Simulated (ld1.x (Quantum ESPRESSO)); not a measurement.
Building the ultrasoft potential for Al (PBE, non-relativistic).

- Element: Al (Z = 13)
- Generator: ld1.x (Quantum ESPRESSO) 7.5
- Type: ultrasoft
- Functional: PBE
- Relativity: non-relativistic
- Frozen core: [Ne]
- Valence charge: 3
- Reference configuration: 3s2 3p1
- Partial waves: 3s (bound): rcut 2.00, rcutus 2.40 bohr; 3s channel at 1.65 Ry: rcut 2.00, rcutus 2.40 bohr; 3p (bound): rcut 2.35, rcutus 2.70 bohr; 3p channel at 0.2 Ry: rcut 2.35, rcutus 2.70 bohr
- Local potential: all-electron potential smoothed inside 2.00 bohr (lloc = -1)
- Core correction: none
- Augmentation charge: PSQ, inside the norm-conserving radii

All-electron outer shells of the reference configuration (PBE, non-relativistic, ld1.x):

```
shell  level (eV)  outermost node (bohr)  outermost maximum (bohr)
   2p      -69.68                      –                      0.43
   3s       -7.73                   0.80                      2.09
   3p       -2.72                   0.82                      2.64
```

Problem. Does the generator finish with these settings?

Solution. Yes, a potential is produced and its reference levels are reproduced.

Problem. Estimate the cutoffs (Ry, on a coarse ladder) from which the occupation-weighted sum of valence levels, in a spherical-Bessel basis at the reference potential, stays within 10 and 1 mRy of its value at 400 Ry.

Solution. 6 Ry and 8 Ry.

Problem. What does a ghost test show?

Solution. No extra level below or beside the all-electron valence levels (s, p, d, f tested).

Problem. Is the overlap operator S = 1 + Σ q|β⟩⟨β| positive definite (Bessel basis up to 400 Ry)?

Solution. Yes: its lowest eigenvalue is 0.53 (s channel).

Its largest configuration-test error is +36 meV (3s0 3p3). 1 of 7 tests not solved or not reliable.

Time and hardware: the run behind this needed 4.1 s on one thread (processor not recorded).
